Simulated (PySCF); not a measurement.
Radial density of Cf⁵⁵⁺ (californium, charge +55)

BLYP, [Kr] 4d7, high-spin 4F determinant. Computed with PySCF 2.14 in an even-tempered Gaussian basis (17 s from 7.7 bohr⁻², ratio 2.5; 12 p from 10 bohr⁻², ratio 2.5; 8 d from 10 bohr⁻², ratio 2.5; 4 f from 47 bohr⁻², ratio 2.7; 3 g from 70 bohr⁻², ratio 2.7), with no relativity, point nucleus.

```tsv
r (bohr)	4πr²ρ (e/bohr)	4πr²(ρα − ρβ)
0.000303	0.7389	0.0000
0.000509	2.007	0.0000
0.000856	5.306	0.0000
0.00144	13.39	-0.0001
0.00242	31.26	-0.0002
0.00407	64.07	-0.0003
0.00685	106.1	-0.0003
0.0115	127.8	0.0038
0.0194	119.1	0.0630
0.0326	155.1	0.6234
0.0549	178.4	3.3307
0.0923	160.7	5.3870
0.155	124.7	0.0395
0.261	76.25	13.4505
0.439	20.12	3.3773
0.739	0.1402	0.0269
```

A non-relativistic calculation at this Z misses sizeable relativistic shifts. Spin-orbit coupling is strong in this species (close to jj coupling), so the high-spin LS determinant is a model state, not a physical level.
